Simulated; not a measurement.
Consider the redistribution: `[CH3][InH][CH2]F` + `[CH3][Al]([CH3])[CH2]Cl` → `[CH3][InH][CH2]Cl` + `[CH3][Al]([CH3])[CH2]F`.

Isolated molecules relaxed with PBE0-D4/def2-TZVP; ΔE leaves out vibrations. CCSD(T)/CBS is the MP2 limit (def2-TZVPP, def2-QZVPP) plus CCSD(T) − MP2 in def2-TZVPP, frozen cores. Functionals use def2-TZVPP. def2 core potentials past Kr. For In outer-core shells are correlated without core-valence functions, which leaves a few kJ/mol of doubt a bond. Each species was taken in one conformer, which may not be the lowest. Close contacts that the SMILES don't draw, and that count in the energies: Cl···Al 2.50 Å in `[CH3][Al]([CH3])[CH2]Cl`.

```tsv
level	ΔE (kJ/mol)
PBE0-D4	17.7
ωB97X-V	15.6
B2PLYP	14.3
PBE	16.8
r2SCAN	19.5
MP2/def2-TZVPP	15.9
CCSD/def2-TZVPP	15.2
MP2/CBS(def2)	11.4
```

Q: What does CCSD(T)/CBS give? (Best estimate.)

A: Computed: +12.3 kJ/mol. The listed levels differ from it by 5.4, 3.3, 2.0, 4.5, 7.2, 3.6, 2.9, -0.9 kJ/mol.

Largest T1 diagnostic among the species: 0.012.

In def2-TZVPP, CCSD(T) changes the Hartree–Fock value by +6.7 kJ/mol (the triples alone add +1.5 kJ/mol) and MP2 changes it by +5.8 kJ/mol.

CCSD(T)/CBS has its own doubt, a few kJ/mol and more with outer-core shells, so smaller differences from it don't rank the levels.

Wall-clock times of runs on species here (10 to 13 atoms): PBE0-D4/def2-TZVPP single point (4 runs), 1.6 to 3.3 s each; CCSD(T)/def2-TZVPP single point (4 runs), 34 s to 3 min each. They ran on 4 threads of various Arm Neoverse and Intel Xeon processors. The hosts were shared, so the times are rough. The program was a development build.
